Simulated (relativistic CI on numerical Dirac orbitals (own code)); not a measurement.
**Cm2+: 5f valence photoemission**

Computed with this model: Dirac-Coulomb-Breit CI, KLI orbitals optimised for each configuration, model QED (radiative potential, 1s self-energy scaled to tabulated hydrogen-like ionisation energies), valence Slater integrals scaled by 0.8, multiplet model of photoemission in the sudden approximation; configurations [Rn] 5f8 → [Rn] 5f7; 300 K; Lorentzian 0.2 eV and Gaussian 0.3 eV FWHM. Energies are those of the free ion, without screening or charge transfer. The energies are binding energies and can lie tens of eV above those of solids. S is read from ⟨S²⟩ = S(S + 1).

free ion: ground-state S = 2.77, centroid 21.03 eV. Peaks (eV, height): 18.0 (53), 20.2 (27), 21.1 (100), 22.1 (48), 22.5 (46).

Strongest unbroadened transitions for free ion:

```
Energy (eV)  Relative strength
      17.99               93.6
      20.16               39.4
      20.56               16.5
      20.67                5.8
      20.84               11.9
      21.01              100.0
      21.07                8.6
      21.18               16.6
      21.21               41.9
      21.28               36.0
      21.57                8.8
      22.06               60.9
      22.15                9.4
      22.42                8.6
      22.53               54.5
      22.89                3.6
      22.99               30.2
      23.49               13.6
```
